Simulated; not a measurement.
Reaction (β-hydride elimination): `CN[SiH2]CN` → `NC[SiH3]` + `C=N`

Calculated with an electronic-structure code (gas phase, PBE0-D4/def2-TZVP geometries, no zero-point term in ΔE). CBS: MP2 limit from def2 TZ/QZ plus the TZ coupled-cluster correction, frozen cores. This one scheme is used for every species. DFT in def2-TZVPP. B3LYP here is the variant with VWN-RPA as its local correlation; programs differ in this. One conformer a species, not always the lowest.

```tsv
level	ΔE (kcal/mol)	difference from CCSD(T)/CBS
PBE-D4	41.0	-0.3
r2SCAN-D4	42.8	1.5
PBE0-D4	44.3	3.0
B3LYP-D4	40.0	-1.3
ωB97X-V	42.9	1.6
ωB97M-V	42.2	0.9
B2PLYP	38.6	-2.7
PBE	38.4	-2.9
r2SCAN	42.1	0.8
PBE0	42.0	0.7
B3LYP	35.9	-5.4
HF/def2-TZVPP	35.1	-6.2
MP2/def2-TZVPP	43.2	1.9
SCS-MP2/def2-TZVPP	39.8	-1.5
CCSD/def2-TZVPP	39.7	-1.6
CCSD(T)/def2-TZVPP	39.6	-1.7
HF/def2-QZVPP	35.2	-6.1
MP2/def2-QZVPP	44.2	2.9
SCS-MP2/def2-QZVPP	40.8	-0.5
HF/CBS(def2)	35.2	-6.1
MP2/CBS(def2)	44.9	3.6
CCSD/CBS(def2)	41.4	0.1
CCSD(T)/CBS	41.3	0
```

Largest T1 diagnostic among the species: 0.012.

The D4 term adds +4.1 kcal/mol with B3LYP and +2.3 kcal/mol with PBE0; it sums over pairs of atoms, weighted by their polarisabilities, and B3LYP, whose exchange is more repulsive, gets the larger term. From PBE to PBE0 (25 % exact exchange), in def2-TZVPP and without D4, ΔE moves by +3.7 kcal/mol.

CCSD(T)/CBS has its own doubt, a few kJ/mol and more with outer-core shells, so smaller differences from it don't rank the levels.

Wall times of runs on species here (5 to 15 atoms): PBE0-D4/def2-TZVPP single point (3 runs), 0.8 to 4.8 s each on 2 to 4 threads; B97M-V/def2-TZVPP single point (2 runs), 3.2 to 7.5 s each on 2 threads; PBE0-D4/def2-TZVP relaxation (3 runs), 8.5 to 57 s each on 2 to 4 threads; PBE0-D4/def2-TZVP vibrational analysis (2 runs), 11 to 81 s each on 2 threads. They ran on Arm Neoverse V1 or Arm Neoverse V2 (where recorded). Some hosts were shared, and the program was a development build.
